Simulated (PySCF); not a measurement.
Identify the unknown among the candidates.

All candidates are C6H8N2O.

- 13C NMR: chemical shifts (computed TMS as zero) by class: 182.9 (1 C), 141.3 (1 C), 140.1 (1 C), 132.9 (1 C), 42.5 (1 C), 10.8 (1 C) ppm [GIAO PBE0/pcSseg-1]
- Dipole: 2.03 D [PBE0/def2-SVPD]
- Rotational structure: rotational constants A, B, C: 2.374, 1.717, 1.009 GHz [GFN2-xTB]
- 1H NMR: chemical shifts (computed TMS as zero) by class: 10.36 (1 H), 7.30 (1 H), 4.23 (3 H), 2.54 (3 H) ppm [GIAO PBE0/pcSseg-1]
- UV, strongest line: among the 8 lowest singlet transitions: S3 at 5.23 eV (237 nm, f = 0.260) [TDDFT PBE0/def2-SVPD]
- Polarisability: 88.9 au [PBE0/def2-SVPD]

Electronic properties: PySCF, gas phase, density fitting. Levels stand in brackets. One conformer (not necessarily the lowest) at the GFN2-xTB geometry, without solvent, vibrations or thermal averaging. NMR classes are plain means over equivalent atoms (diastereotopic ones count apart unless rotation or inversion swaps them), as if these changed places fast.

Question: Which candidate is it?
A. `Cc1cnn(C)c1C=O`
B. `CC(=O)/N=C/C#CCN`
C. `Cc1nnc(C2CC2)o1`
D. `C=Cc1n[nH]cc1OC`
E. `COc1ccc(C)nn1`

Answer: A. It is `Cc1cnn(C)c1C=O`. Numbering: `[CH3:1][c:2]1[cH:3][n:4][n:5]([CH3:6])[c:7]1[CH:8]=[O:9]`. Its formula, C6H8N2O, gives 4 degrees of unsaturation: 1 ring and 3 π bonds in the structure found (Kekulé form). 6 carbons fall into 6 classes; from least to most shielded: aldehyde carbon [C8] (182.9 ppm), aromatic CH next to a ring nitrogen [C3] (141.3 ppm), substituted aromatic carbon [C7] (140.1 ppm), substituted aromatic carbon [C2] (132.9 ppm), N-methyl carbon [C6] (42.5 ppm), benzylic-type carbon [C1] (10.8 ppm). Hydrogen classes from least to most shielded: 1 H on an aldehyde carbon, C8 (10.36 ppm), 1 H on an aromatic CH next to a ring nitrogen, C3 (7.30 ppm), 3 H on an N-methyl carbon, C6 (4.23 ppm), 3 H on a benzylic-type carbon, C1 (2.54 ppm). The optimised geometry has point group Cs and is an asymmetric top.

The others, at the same levels:
- `C=Cc1n[nH]cc1OC` fails: its computed 13C shifts are 152.6 (1 C), 142.9 (1 C), 131.7 (1 C), 118.8 (1 C), 111.3 (1 C), 58.7 (1 C) ppm, 1H shifts are 8.90 (1 H), 7.00 (1 H), 6.82 (1 H), 6.60 (1 H), 5.48 (1 H), 3.87 (3 H) ppm and rotational constant A is 2.670 GHz (against 2.374 GHz).
- `COc1ccc(C)nn1` fails: its computed 13C shifts are 170.1 (1 C), 157.4 (1 C), 132.8 (1 C), 119.8 (1 C), 56.8 (1 C), 24.4 (1 C) ppm, 1H shifts are 7.36 (1 H), 6.95 (1 H), 4.34 (3 H), 2.83 (3 H) ppm and rotational constant A is 4.822 GHz (against 2.374 GHz).
- `CC(=O)/N=C/C#CCN` fails: its computed 13C shifts are 179.9 (1 C), 138.2 (1 C), 108.8 (1 C), 87.7 (1 C), 36.1 (1 C), 27.0 (1 C) ppm, 1H shifts are 7.60 (1 H), 3.79 (2 H), 2.10 (3 H), 0.96 (2 H) ppm and rotational constant A is 4.958 GHz (against 2.374 GHz).
- `Cc1nnc(C2CC2)o1` fails: it has 5 carbon classes against 6; its computed 13C shifts are 175.2 (1 C), 168.0 (1 C), 13.6 (1 C), 10.8 (1 C), 10.8 (2 C) ppm, 1H shifts are 2.54 (3 H), 2.44 (1 H), 1.06 (2 H), 0.94 (2 H) ppm and strongest line among the 8 lowest singlet transitions is S2 at 6.21 eV (200 nm, f = 0.373) (against S3 at 5.23 eV).

Each candidate is one conformer, not necessarily the lowest. The conformers computed, where there is a choice (atom-mapped SMILES and torsion angles):
- `[CH3:1][c:2]1[cH:3][n:4][n:5]([CH3:6])[c:7]1[CH:8]=[O:9]`: N5–C7–C8–O9 0°
- `[CH2:1]=[CH:2][c:3]1[n:4][nH:5][cH:6][c:7]1[O:8][CH3:9]`: C1–C2–C3–N4 0°, C6–C7–O8–C9 0°
- `[CH3:1][O:2][c:3]1[cH:4][cH:5][c:6]([CH3:7])[n:8][n:9]1`: C1–O2–C3–C4 180°
- `[CH3:1][C:2](=[O:3])/[N:4]=[CH:5]/[C:6]#[C:7][CH2:8][NH2:9]`: C1–C2–N4–C5 -114°, H–N9–C8–C7 -59°, H–N9–C8–C7 60°
- `[CH3:1][c:2]1[n:3][n:4][c:5]([CH:6]2[CH2:7][CH2:8]2)[o:9]1`: N4–C5–C6–C7 -146°

Time and hardware: 9 timed runs behind this (inputs of 17 atoms) took 29 s to 2.6 min of wall time each (median 61 s), on one thread of Arm Neoverse V1 or Arm Neoverse V2 (where recorded). Among them: PBE0/pcSseg-1 NMR shielding (5 runs), 29 s to 1.7 min each; TDDFT PBE0/def2-SVPD (2 runs), 45 s to 2.6 min each. This isn't a like-for-like benchmark. Some hosts were shared with other jobs, which can slow a run.
